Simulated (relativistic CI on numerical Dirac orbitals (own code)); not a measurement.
## Level scheme of Rn³²⁺

Calculated at this level of theory: Dirac-Coulomb-Breit CI, KLI orbitals optimised for each configuration, model QED (radiative potential, 1s self-energy scaled to tabulated hydrogen-like ionisation energies), unscaled Slater integrals (own radial code, finite nucleus).

CI space (outside the closed core [Ar] 3d10 4p6): 4s²4d¹⁰4f⁸, 4s²4d⁹4f⁹, 4s²4d¹⁰4f⁷5s, 4s²4d⁸4f¹⁰, 4s²4d¹⁰4f⁶5s², 4s4d¹⁰4f⁹, 4s²4d¹⁰4f⁷6s, 4d¹⁰4f¹⁰, 4s²4d¹⁰4f⁷7s, 4s4d¹⁰4f⁷5s². Levels of other configurations are missing.

The lowest level is 4s²4d¹⁰4f⁸ ⁷F6, with 51 % of that term; Hund's rules for 4s²4d¹⁰4f⁸ give ⁷F with J = 6, in agreement.

| No. | Configuration | Term | J | E (cm⁻¹) | % | Next component (%) | Landé g |
| --- | --- | --- | --- | --- | --- | --- | --- |
| 1 | 4s²4d¹⁰4f⁸ | ⁷F | 6 | 0.0 | 51 | 31 ⁵G | 1.379 |
| 2 | 4s²4d¹⁰4f⁸ | ⁵D | 4 | 15396.3 | 33 | 22 ⁷F | 1.362 |
| 3 | 4s²4d¹⁰4f⁸ | ⁷F | 5 | 36283.2 | 68 | 19 ⁵G | 1.419 |
| 4 | 4s²4d¹⁰4f⁸ | ⁷F | 2 | 39618.4 | 29 | 26 ⁵D | 1.389 |
| 5 | 4s²4d¹⁰4f⁸ | ⁷F | 3 | 47916.2 | 52 | 24 ⁵D | 1.409 |
| 6 | 4s²4d¹⁰4f⁸ | ⁷F | 0 | 57201.0 | 44 | 32 ⁵D |  |
| 7 | 4s²4d¹⁰4f⁸ | ⁷F | 1 | 60505.4 | 55 | 31 ⁵D | 1.416 |
| 8 | 4s²4d¹⁰4f⁸ | ⁷F | 6 | 62847.6 | 24 | 17 ³K | 1.112 |
| 9 | 4s²4d¹⁰4f⁸ | ⁷F | 4 | 80526.8 | 31 | 16 ³H | 1.141 |
| 10 | 4s²4d¹⁰4f⁸ | ⁵L | 10 | 88559.3 | 51 | 34 ³M | 1.130 |
| 11 | 4s²4d¹⁰4f⁸ | ⁵H | 7 | 91492.3 | 24 | 23 ³I | 1.108 |
| 12 | 4s²4d¹⁰4f⁸ | ⁵D | 4 | 94534.2 | 39 | 31 ⁷F | 1.356 |
| 13 | 4s²4d¹⁰4f⁸ | ⁵H | 5 | 98775.1 | 25 | 16 ³H | 1.119 |
| 14 | 4s²4d¹⁰4f⁸ | ³K | 8 | 102311.8 | 28 | 24 ⁵L | 1.104 |
| 15 | 4s²4d¹⁰4f⁸ | ⁵G | 3 | 104764.8 | 31 | 18 ⁵H | 0.914 |
| 16 | 4s²4d¹⁰4f⁸ | ⁷F | 2 | 105238.8 | 48 | 20 ³P | 1.356 |
| 17 | 4s²4d¹⁰4f⁸ | ⁵L | 9 | 106887.3 | 42 | 24 ⁵K | 1.120 |
| 18 | 4s²4d¹⁰4f⁸ | ⁵H | 6 | 111521.0 | 19 | 15 ³K | 1.050 |
| 19 | 4s²4d¹⁰4f⁸ | ⁵G | 2 | 114255.6 | 51 | 29 ³F | 0.624 |
| 20 | 4s²4d¹⁰4f⁸ | ⁵G | 5 | 114705.2 | 23 | 18 ³G | 1.172 |
| 21 | 4s²4d¹⁰4f⁸ | ³H | 6 | 123365.0 | 25 | 14 ⁵L | 1.087 |
| 22 | 4s²4d¹⁰4f⁸ | ⁵I | 7 | 124321.9 | 26 | 22 ³I | 1.094 |
| 23 | 4s²4d¹⁰4f⁸ | ⁷F | 0 | 124988.0 | 35 | 34 ¹S |  |
| 24 | 4s²4d¹⁰4f⁸ | ⁵F | 4 | 128815.5 | 31 | 19 ⁵G | 1.223 |
| 25 | 4s²4d¹⁰4f⁸ | ³G | 5 | 130028.4 | 24 | 23 ³H | 1.180 |
| 26 | 4s²4d¹⁰4f⁸ | ⁵D | 3 | 131555.8 | 32 | 22 ⁵F | 1.332 |
| 27 | 4s²4d¹⁰4f⁸ | ⁵P | 2 | 136690.2 | 29 | 25 ⁵D | 1.542 |
| 28 | 4s²4d¹⁰4f⁸ | ⁵H | 7 | 138353.0 | 40 | 31 ⁵L | 1.104 |
| 29 | 4s²4d¹⁰4f⁸ | ³H | 4 | 140379.8 | 33 | 21 ⁵H | 0.881 |
| 30 | 4s²4d¹⁰4f⁸ | ⁵G | 6 | 143222.6 | 35 | 26 ⁵H | 1.201 |
| 31 | 4s²4d¹⁰4f⁸ | ³K | 8 | 144393.0 | 26 | 25 ⁵L | 1.110 |
| 32 | 4s²4d¹⁰4f⁸ | ⁵F | 2 | 144639.8 | 27 | 26 ³P | 1.120 |
| 33 | 4s²4d¹⁰4f⁸ | ⁵F | 1 | 146771.1 | 44 | 30 ³D | 0.550 |
| 34 | 4s²4d¹⁰4f⁸ | ⁵K | 8 | 148153.8 | 27 | 21 ⁵L | 1.116 |
| 35 | 4s²4d¹⁰4f⁸ | ⁵L | 10 | 151107.9 | 31 | 29 ³O | 1.037 |
| 36 | 4s²4d¹⁰4f⁸ | ⁵L | 9 | 151142.9 | 38 | 23 ⁵K | 1.122 |
| 37 | 4s²4d¹⁰4f⁸ | ⁵G | 4 | 151730.0 | 30 | 21 ⁵I | 0.985 |
| 38 | 4s²4d¹⁰4f⁸ | ³G | 5 | 152140.5 | 18 | 17 ⁵G | 1.043 |
| 39 | 4s²4d¹⁰4f⁸ | ⁵H | 6 | 154887.7 | 45 | 17 ³I | 1.109 |
| 40 | 4s²4d¹⁰4f⁸ | ³D | 3 | 155438.9 | 26 | 17 ⁵D | 1.275 |
| 41 | 4s²4d¹⁰4f⁸ | ⁵I | 5 | 158896.5 | 25 | 24 ⁵G | 1.049 |
| 42 | 4s²4d¹⁰4f⁸ | ⁵H | 3 | 162320.9 | 36 | 18 ⁵D | 0.989 |
| 43 | 4s²4d¹⁰4f⁸ | ⁵D | 4 | 164043.5 | 24 | 21 ⁵G | 1.142 |
| 44 | 4s²4d¹⁰4f⁸ | ⁵D | 3 | 164244.3 | 37 | 24 ⁵G | 1.147 |
| 45 | 4s²4d¹⁰4f⁸ | ⁵I | 7 | 169164.4 | 35 | 29 ⁵H | 1.167 |

Energies count from the lowest computed level.

The mean weight of the leading LS term, summed over parents, in these 45 levels is 34 %, and that of the leading jj configuration (from the same eigenvectors) 63 %, so jj coupling describes them better and the LS labels are nominal.

At this charge energies of transitions that change n are usually good to better than 1 %, and those within a shell (Δn = 0) to a few per cent. Terms inside the open d or f shell come out 10 to 20 % too wide with unscaled integrals.

LS names give the leading component of a level, which can be under half, so a name can repeat, a term be missing and a line seem to break the LS rules.

The calculation behind this took 31 s on one thread (processor not recorded).
